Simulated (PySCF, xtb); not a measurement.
C₂H₅ClO₂Si, SMILES O[SiH](O)C(Cl)=C.

GFN2-xTB (xtb) at its own geometry gives an orbital gap of 4.41 eV and a dipole moment of 1.69 D.

Geometry: B3LYP-D3(BJ)/def2-SVP. The structure was generated by enumeration, and PubChem lists no compound with its InChIKey, so it may never have been made. The values are those of a single conformer.

**Question.** What does M06-2X/def2-TZVP run with PySCF give? (An estimate is asked for; the answer gives what the named calculation found.)

**Answer.** gap 9.01 eV (levels -9.08 and -0.08 eV), dipole 1.87 D.
